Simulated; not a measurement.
C₂H₆N₂OSi, SMILES [Si@@H]1(N)COC=N1.

Coordinates come from a B3LYP-D3(BJ)/def2-SVP optimisation. The structure was generated by enumeration; whether it is a known compound was not checked. The values are those of a single conformer.

Two levels are set side by side: PBE/def2-SVPD and PBE0/def2-SVPD. Energy differences of separate SCF runs at the same geometry; the states with an electron removed or added have multiplicity 2 and 2. Differences are taken from unrounded values.

```
quantity                           PBE0
---------------------------------  ----
vertical ionisation energy (eV)    9.35
vertical singlet–triplet gap (eV)  4.96
```

Task: What does PBE give, and how far is it from PBE0? (An estimate is asked for; the answer gives what the named calculation found.)

Result: 
| quantity | PBE | PBE minus PBE0 |
|---|---|---|
| vertical ionisation energy (eV) | 8.97 | -0.38 |
| vertical singlet–triplet gap (eV) | 4.84 | -0.12 |
